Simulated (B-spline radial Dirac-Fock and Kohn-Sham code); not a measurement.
## Ionisation cross sections of Ba⁺ by electron impact

System: barium as Ba⁺ in the configuration [Xe] 6s1.

Input of the calculation (task.json; shells as n, l, electrons):

```json
{"items": [{
  "Z": 56,
  "q": 1,
  "cfg": [[1, 0, 2], [2, 0, 2], [2, 1, 6], [3, 0, 2], [3, 1, 6], [3, 2, 10], [4, 0, 2], [4, 1, 6], [4, 2, 10], [5, 0, 2], [5, 1, 6], [6, 0, 1]],
  "A": 138,
  "rrms": 4.8378,
  "do": "impact",
  "T": [10.0, 15.0, 20.0, 30.0, 40.0, 50.0, 70.0, 100.0, 150.0, 200.0, 300.0, 500.0, 1000.0, 2000.0, 3000.0, 5000.0, 10000.0, 15000.0, 20000.0, 30000.0, 50000.0, 100000.0, 200000.0, 300000.0, 1000000.0],
  "ie": 10.0038
}]}
```

Command: `python xray2_run.py task.json out`

Model: the relativistic binary-encounter-Bethe (RBEB) model with Dirac-Fock orbital kinetic energies; direct ionisation only. Program: an atomic code on a B-spline grid. For shells bound by less than 100 eV the term U + B of the denominator is divided by n when n is 3 or more, and by 2 for n = 1, 2 in singly charged ions. Excitation-autoionisation and multiple ionisation are left out; it is a semi-empirical estimate, least reliable for totals near the maximum.

Orbital inputs (open shells are filled statistically over j, and the NIST value is set on the highest orbital of the configuration average):

```
subshell  N   B (eV)             source of B   U (eV)
      1s  2  37661.5           Dirac-Fock −ε  47884.7
      2s  2   6062.1           Dirac-Fock −ε  10546.5
   2p1/2  2   5695.0           Dirac-Fock −ε  10478.4
   2p3/2  4   5311.9           Dirac-Fock −ε   9098.9
      3s  2   1329.3           Dirac-Fock −ε   3132.9
   3p1/2  2   1174.3           Dirac-Fock −ε   3038.5
   3p3/2  4   1098.4           Dirac-Fock −ε   2730.6
   3d3/2  4    829.9           Dirac-Fock −ε   2579.1
   3d5/2  6    813.9           Dirac-Fock −ε   2505.1
      4s  2    284.5           Dirac-Fock −ε    898.3
   4p1/2  2    225.8           Dirac-Fock −ε    824.2
   4p3/2  4    209.9           Dirac-Fock −ε    750.1
   4d3/2  4    111.9           Dirac-Fock −ε    598.9
   4d5/2  6    109.2           Dirac-Fock −ε    581.6
      5s  2    48.96           Dirac-Fock −ε    175.3
   5p1/2  2    31.36           Dirac-Fock −ε    139.5
   5p3/2  4    29.08           Dirac-Fock −ε    125.0
      6s  1    10.00  NIST ionisation energy    22.96
```

| T (eV) | total (b) | K shell (b) | L shell (b) | M shell (b) | N shell (b) | O shell (b) | P shell (b) |
| --- | --- | --- | --- | --- | --- | --- | --- |
| 15 | 9.01e+07 | – | – | – | – | – | 9.01e+07 |
| 20 | 1.35e+08 | – | – | – | – | – | 1.35e+08 |
| 30 | 1.64e+08 | – | – | – | – | 2.40e+06 | 1.61e+08 |
| 40 | 1.96e+08 | – | – | – | – | 3.58e+07 | 1.61e+08 |
| 50 | 2.14e+08 | – | – | – | – | 6.10e+07 | 1.53e+08 |
| 70 | 2.27e+08 | – | – | – | – | 9.19e+07 | 1.35e+08 |
| 100 | 2.20e+08 | – | – | – | – | 1.07e+08 | 1.13e+08 |
| 150 | 1.97e+08 | – | – | – | 1.43e+06 | 1.07e+08 | 8.85e+07 |
| 200 | 1.75e+08 | – | – | – | 2.93e+06 | 9.93e+07 | 7.30e+07 |
| 300 | 1.43e+08 | – | – | – | 5.05e+06 | 8.39e+07 | 5.45e+07 |
| 500 | 1.07e+08 | – | – | – | 6.97e+06 | 6.30e+07 | 3.69e+07 |
| 1000 | 6.79e+07 | – | – | 22400 | 7.49e+06 | 3.93e+07 | 2.11e+07 |
| 2000 | 4.14e+07 | – | – | 134000 | 6.23e+06 | 2.32e+07 | 1.18e+07 |
| 3000 | 3.05e+07 | – | – | 179000 | 5.16e+06 | 1.68e+07 | 8.36e+06 |
| 5000 | 2.05e+07 | – | – | 198000 | 3.84e+06 | 1.10e+07 | 5.39e+06 |
| 10000 | 1.17e+07 | – | 1610 | 174000 | 2.39e+06 | 6.20e+06 | 2.97e+06 |
| 15000 | 8.44e+06 | – | 2430 | 148000 | 1.77e+06 | 4.42e+06 | 2.10e+06 |
| 20000 | 6.68e+06 | – | 2760 | 128000 | 1.43e+06 | 3.48e+06 | 1.64e+06 |
| 30000 | 4.82e+06 | – | 2880 | 102000 | 1.05e+06 | 2.50e+06 | 1.17e+06 |
| 50000 | 3.24e+06 | 4.35 | 2670 | 74600 | 716000 | 1.67e+06 | 777000 |
| 100000 | 1.97e+06 | 14.7 | 2140 | 49000 | 442000 | 1.01e+06 | 466000 |
| 200000 | 1.30e+06 | 19.9 | 1680 | 34100 | 296000 | 665000 | 306000 |
| 300000 | 1.08e+06 | 21.6 | 1500 | 29000 | 247000 | 552000 | 253000 |
| 1e+06 | 832000 | 27.1 | 1340 | 23600 | 193000 | 423000 | 191000 |

On this grid the total peaks at 70 eV with 2.27 × 10⁻¹⁶ cm², about 7.0 times the lowest threshold.
